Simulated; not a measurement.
Values are calculated unless marked as measured or tabulated.
Removal energies from the copernicium ion Cn+, [Rn] 5f14 6d9 7s2, by Delta-SCF beside the eigenvalue of the level emptied. Level of theory: scalar-relativistic Kohn-Sham, LDA (Slater exchange, Perdew-Wang correlation), spin-polarised, spherical densities, finite nucleus; Fermi nuclear charge, rms radius of each element as measured or else 0.836 A^(1/3) + 0.57 fm (a radial shooting solver on a logarithmic mesh with Libxc functionals). Open shells are filled with parallel spins first.

removed from,final configuration,Delta-SCF (eV),-eigenvalue (eV)
7s,[Rn] 5f14 6d9 7s1,22.968,18.581
6d,[Rn] 5f14 6d8 7s2,24.032,18.501
6p,[Hg] 5f14 6p5 6d9 7s2,79.154,72.486
5f,[Rn] 5f13 6d9 7s2,93.632,84.067

Time and hardware: 5 timed runs behind this needed 0.29 to 0.34 s of wall time each (median 0.29 s), on one thread (processor not recorded).
